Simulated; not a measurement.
Reaction (atomization): `O=C=[N][GeH2]`• → C• + Ge• + 2 H• + N• + O•

Program: an electronic-structure code. Geometries: PBE0-D4/def2-TZVP. ΔE: electronic, gas phase. CBS: MP2 limit from def2 TZ/QZ plus the TZ coupled-cluster correction, frozen cores. This one scheme is used for every species, atoms too. DFT in def2-TZVPP. B3LYP here is the variant with VWN-RPA as its local correlation; programs differ in this. Open shells (•) are unrestricted, without spin–orbit coupling. Spin–orbit coupling would lower the free atoms: a little for C, O; clearly for Ge. For Ge outer-core shells are correlated without core-valence functions, so the limit isn't a true one: a few kJ/mol of doubt a bond, and 10 to 20 or more in all where bonds break to atoms. Scalar relativity is left out up to krypton.

```
           level  ΔE (eV)  difference from CCSD(T)/CBS
         BLYP-D4    23.97                         0.74
       r2SCAN-D4    23.70                         0.47
        B3LYP-D4    23.52                         0.29
         ωB97M-V    23.41                         0.18
          B2PLYP    23.30                         0.07
        PBE-QIDH    23.18                        -0.05
             PBE    24.54                         1.31
         LC-ωPBE    23.47                         0.24
CCSD(T)/def2-SVP    21.78                        -1.45
  CCSD/CBS(def2)    22.58                        -0.65
     CCSD(T)/CBS    23.23                            0
```

Largest T1 diagnostic among the species: 0.016.

The D4 term adds +0.18 eV with B3LYP and +0.09 eV with PBE0; it sums over pairs of atoms, weighted by their polarisabilities, and B3LYP, whose exchange is more repulsive, gets the larger term. From BLYP to BHLYP (50 % exact exchange), in def2-TZVPP and without D4, ΔE moves by −1.74 eV: exact exchange takes away binding that semilocal exchange gives to molecules.

For atomizations the MP2-based limit and the directly extrapolated one differ by several kJ/mol either way, and by 10 to 25 for some Ge, Se and Sn compounds, so smaller differences from it don't rank the levels.

Wall times of runs on species here (6 atoms): BLYP-D4/def2-TZVPP single point, 1.8 s; PBE0-D4/def2-TZVPP single point, 2.6 s; r2SCAN-D4/def2-TZVPP single point, 4.2 s; CCSD(T)/def2-SVP single point, 7.5 s; PBE0-D4/def2-TZVP relaxation, 51 s; CCSD(T)/def2-TZVPP single point, 2.4 min. They ran on 4 threads of Arm Neoverse V1. The hosts were shared, and the program was a development build.
